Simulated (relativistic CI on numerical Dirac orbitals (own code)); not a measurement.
## Sensitivity of the levels of Ts⁹⁰⁺ to α and to the nuclear radius

Method of calculation: Dirac-Coulomb-Breit CI, separate exchange-only KLI orbitals for each configuration, derivatives by finite differences, unscaled Slater integrals, QED left out (own radial code, finite nucleus).

Configurations in the expansion (outside the closed core [Ne]): 3s²3p⁶3d⁹, 3s²3p⁵3d¹⁰, 3s3p⁶3d¹⁰, 3s²3p⁶3d⁸4s, 3s²3p⁶3d⁸4p, 3s²3p⁶3d⁸4d, 3s²3p⁴3d¹⁰4s, 3s²3p⁵3d⁹4s. Levels of other configurations are missing.

With x = (α/α₀)² − 1 an excitation energy changes as ω = ω₀ + qx; K = 2q/ω₀ is the relative enhancement. Terms are leading LS components, so labels can repeat. The field-shift factor is F = δν/δ⟨r²⟩ for the transition from the lowest level.

Lowest level 3s²3p⁶3d⁹ ²D5/2.

```
             Level  ω₀ (cm⁻¹)    q (cm⁻¹)       K  F (GHz/fm²)
   3s²3p⁶3d⁹ ²D3/2    4700983   4.934e+06     2.1         1980
 3s²3p⁵3d¹⁰ ²P°3/2   10578217   5.622e+06    1.06         3780
 3s²3p⁶3d⁸4s ⁴F9/2   34261742  -2.319e+07   -1.35       212000
 3s²3p⁶3d⁸4s ²F7/2   34319075  -2.315e+07   -1.35       212000
 3s²3p⁶3d⁸4s ²D5/2   34419544  -2.316e+07   -1.35       212000
 3s²3p⁶3d⁸4s ²D3/2   34450673  -2.313e+07   -1.34       212000
 3s²3p⁶3d⁸4s ²S1/2   34756796   -2.31e+07   -1.33       212000
3s²3p⁶3d⁸4p ⁴D°7/2   36006850   -2.34e+07    -1.3        62200
3s²3p⁶3d⁸4p ²G°9/2   36024679   -2.34e+07    -1.3        62000
3s²3p⁶3d⁸4p ²P°3/2   36159870  -2.337e+07   -1.29        62200
3s²3p⁶3d⁸4p ²F°5/2   36169744  -2.337e+07   -1.29        62100
3s²3p⁶3d⁸4p ²P°1/2   36501560  -2.333e+07   -1.28        62100
 3s²3p⁶3d⁸4s ⁴F7/2   38970356  -1.822e+07  -0.935       214000
```

At this charge energies of transitions that change n are usually good to better than 1 %, and those within a shell (Δn = 0) to a few per cent.
